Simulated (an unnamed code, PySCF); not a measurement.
System: NH₄, net charge 0, doublet state. 
Structure (B3LYP-D3(BJ)/def2-TZVP (unnamed code) minimum search):
```xyz
5

N      0.1718     0.2172     0.1794
H     -0.2917    -0.4540     0.7796
H     -0.5334     0.6893    -0.3733
H      0.7830    -0.2884    -0.4502
H     -1.1605    -1.4673    -1.2118
```
Charge 0, spin multiplicity 2.

Total electronic energies in hartree. Valence correlation only, unless marked. UHF or UKS for open shells. Spin-orbit coupling is left out. Non-relativistic. CBS(X,Y): correlation extrapolated as X^-3; Hartree-Fock from the larger set. [CCSD(T)-MP2]/basis is that difference in the basis named.

```json
[
 {"level": "HF/STO-3G", "program": "unnamed code", "energy (Eh)": "-55.91815"},
 {"level": "HF/cc-pVDZ", "program": "unnamed code", "energy (Eh)": "-56.69177"},
 {"level": "HF/cc-pVQZ", "program": "unnamed code", "energy (Eh)": "-56.71906"},
 {"level": "HF-D3(BJ)/def2-TZVPD", "program": "PySCF + dftd3", "energy (Eh)": "-56.72708"},
 {"level": "PBE/def2-TZVPD", "program": "unnamed code", "energy (Eh)": "-57.00992"},
 {"level": "PBE-D4/def2-TZVPD", "program": "unnamed code + dftd4", "energy (Eh)": "-57.01079"},
 {"level": "M06-L/def2-TZVPD", "program": "PySCF", "energy (Eh)": "-57.06883"},
 {"level": "r2SCAN-D3(BJ)/def2-TZVPD", "program": "unnamed code + dftd3", "energy (Eh)": "-57.05004"},
 {"level": "PBE0/def2-SVP", "program": "unnamed code", "energy (Eh)": "-56.94130"},
 {"level": "r2SCAN0/def2-TZVPD", "program": "unnamed code", "energy (Eh)": "-57.04152"},
 {"level": "CAM-B3LYP-D3(BJ)/def2-TZVPD", "program": "unnamed code + dftd3", "energy (Eh)": "-57.05659"},
 {"level": "wB97X-V/def2-TZVPD", "program": "unnamed code", "energy (Eh)": "-57.06011"},
 {"level": "MP2/aug-cc-pVTZ", "program": "unnamed code", "energy (Eh)": "-56.95813"},
 {"level": "MP2/def2-TZVPPD", "program": "unnamed code", "energy (Eh)": "-56.95583"},
 {"level": "SCS-MP2/6-31G", "program": "unnamed code", "energy (Eh)": "-56.77671"},
 {"level": "CCSD/cc-pVQZ", "program": "unnamed code", "energy (Eh)": "-56.98294"},
 {"level": "CCSD(T)/6-31G", "program": "unnamed code", "energy (Eh)": "-56.78870"},
 {"level": "CCSD(T)/def2-SVP", "program": "unnamed code", "energy (Eh)": "-56.85287"},
 {"level": "CCSD(T)/cc-pVQZ", "program": "unnamed code", "energy (Eh)": "-56.99196"},
 {"level": "CCSD(T)/def2-QZVPP", "program": "unnamed code", "energy (Eh)": "-56.99288"},
 {"level": "RI-MP2/CBS(cc-pVTZ,cc-pVQZ)+[CCSD(T)-MP2]/cc-pVDZ", "program": "unnamed code", "energy (Eh)": "-57.0050"},
 {"level": "RI-MP2/CBS(aug-cc-pVTZ,aug-cc-pVQZ)+[CCSD(T)-MP2]/aug-cc-pVTZ", "program": "unnamed code", "energy (Eh)": "-57.0064"},
 {"level": "CCSD(T)/CBS(def2-TZVPPD,def2-QZVPPD)", "program": "unnamed code", "energy (Eh)": "-57.0033"}
]
```

Totals of different functionals don't rank their quality; only differences between species are comparable.
